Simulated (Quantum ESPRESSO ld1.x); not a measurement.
The numbers below are computed, except where a source is named.
All-electron atom: Pu I in [Rn] 5f6 7s1.5 6d0.5 (fractional occupations, a model configuration). Level of theory: scalar-relativistic Kohn-Sham, LDA (Slater exchange, Perdew-Wang correlation), spin-polarised, spherical densities, point nucleus; open shells are filled with parallel spins first (ld1.x of Quantum ESPRESSO 7.5).

Radial electron density D(r) = 4 pi r^2 rho(r):

r (bohr)  D(r) (e/bohr)  spin D(r)
0.002752          77.64   0.000585
0.003256          89.96   0.000649
0.003821          101.8   0.000694
0.00452           113.7   0.000714
0.005304          123.7   0.000695
0.006274          131.6   0.000619
0.007363          135.9   0.000484
0.00871           136.5   0.000274
0.01022           133.5  0.0000188
0.01209           127.8  -0.000276
0.01419           122.2  -0.000533
0.01678           119.6  -0.000712
0.01986           123.7  -0.000743
0.0233            135.2  -0.000636
0.02756           153.8  -0.000473
0.03234           172.3  -0.000429
0.03826           184.7  -0.000590
0.0449            183.8  -0.000544
0.05312           170.1    0.00149
0.06233           154.0    0.00946
0.07373           147.2     0.0328
0.08653           156.8     0.0829
0.1024            174.2      0.185
0.1201            178.7      0.347
0.1421            159.2      0.594
0.1667            129.0      0.872
0.1972            111.4       1.12
0.2315            118.0       1.18
0.2738            130.1      0.965
0.3213            122.1      0.525
0.3801            91.57     0.0806
0.4461            61.70     0.0403
0.5277            46.00      0.690
0.6242            42.21       2.00
0.7325            38.30       3.46
0.8665            30.02       4.61
1.017             21.81       4.96
1.203             15.90       4.53
1.412             12.29       3.63
1.67              9.038       2.55
1.96              6.087       1.69
2.318             3.586       1.09
2.72              2.057      0.747
3.218             1.201      0.530
3.776            0.7827      0.376
4.467            0.5063      0.239
5.242            0.3058      0.134
6.201            0.1521     0.0599
7.277           0.06388     0.0228
8.608           0.02022    0.00667
10.1           0.005302    0.00175
11.95          0.001002   0.000374
14.02         0.0001609  0.0000758

D(r) has 4 maxima, at r = 0.00817, 0.0411, 0.115, 0.283 bohr, and minima at 0.0167, 0.0726, 0.202 bohr, inside which lie 1.83, 10.83, 30.14 electrons.

Cost: the run behind this took 1.4 s of wall time on one thread of Intel Xeon at 2.6 GHz. The host was shared with other jobs, which can slow a run.
